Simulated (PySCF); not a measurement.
# Computed NMR parameters against published values

Numbering as in the mapped SMILES `[O:1]=[N+:2]([O-:3])[c:4]1[cH:5][cH:6][cH:7][cH:8][c:9]1[F:10]`. Hydrogens are named by the atom that carries them.

PySCF calculation with geometry: PBE0-D3(BJ)/def2-TZVP and NMR shieldings at B97-2/pcSseg-2/GIAO; equivalent nuclei averaged, single conformer, in vacuum, non-relativistic.

Reference values: measured (solution, DMSO-d6; Viesser, Ducati, Tormena, Autschbach, PCCP 2018 (ESI)).
```tsv
atoms	quantity	reference	computed	computed, scaled
C9	δ ¹³C	154.6	167.7	159.8
```

Reference values: measured (solution, CDCl3; Viesser, Ducati, Tormena, Autschbach, PCCP 2018 (ESI)).
```json
{"atoms": "C9", "quantity": "δ ¹³C", "reference": "155.7", "computed": "167.7", "computed, scaled": "159.8"}
```

Computed shifts are σ(ref) − σ with the named reference compound (TMS for H and C) calculated as an isolated molecule at the same level. The measured values may be among those fitted. Empirical linear scaling, fitted to shifts measured mostly in CDCl3 for H and C (δ vs TMS): ¹³C: δ = 176.90 − 0.966σ (rms 2.0 ppm, 686 shifts, 2.1 ppm with the 3 outliers that the fit left out). Occasional misses reach two or three times the rms, and more in compound classes unlike the fitted ones.

How far are the unscaled ¹³C shifts from the references?

## Answers

Mean signed difference +12.55 ppm, mean absolute 12.55 ppm over 2 comparisons; the largest is +13.1 ppm at C9 (aromatic carbon bearing fluorine).

2 of the 3 published NMR values on file for this molecule are compared. The rest: values from further sources or solvents.

Timing: the B97-2/pcSseg-2 NMR shielding run behind this (14 atoms in its input) needed 2.1 min (wall time) on 2 threads of AMD EPYC, with a peak memory of 2.7 GiB. The host was shared with other jobs, which can slow a run.
